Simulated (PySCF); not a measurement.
# Relatives of phthalic anhydride: ionisation energy (adiabatic, 0 K with zero-point energy, eV)

Energies: ωB97X-D3(BJ)/ma-def2-SVP (PySCF, density fitting, integration grid level 2) on PBE0-D3(BJ)/def2-SVP structures. The prefix ma- adds one diffuse s and one diffuse p function on all atoms but H. ωB97X-D3(BJ) is ωB97X-V with D3(BJ) in place of VV10. Zero-point energies come from unscaled GFN2-xTB harmonic frequencies. These were taken at the GFN2-xTB minima.

Starting point: phthalic anhydride, `O=C1OC(=O)c2ccccc21` (C8H4O3), 10.24.

| molecule | value | change |
| --- | --- | --- |
| 1-methoxynaphthalene, `COc1cccc2ccccc12` (C11H10O) | 7.50 | -2.73 |
| `C=Cc1cccc2ccccc12` (C12H10) | 7.73 | -2.51 |
| dibenzothiophene, `c1ccc2c(c1)sc1ccccc12` (C12H8S) | 8.01 | -2.23 |
| coumarin, `O=c1ccc2ccccc2o1` (C9H6O2) | 8.73 | -1.51 |

Gas phase, one low conformer a species, no spin-orbit coupling; the best conformer of a species may have been missed, which can turn small differences round.

Q: How does the value change on going from the starting point to `O=C1c2ccccc2-c2ccccc21` (C13H8O)?

A: It falls by 1.90 to 8.33.

Differences come from unrounded values, so a last digit can differ from that of the printed terms.

Cost: 6 timed runs behind this (inputs of 15 to 22 atoms) needed 9.7 to 18 min of wall time each (median 12 min), on one thread of Arm Neoverse V1 or Arm Neoverse V2. The hosts were shared, so the times are rough.
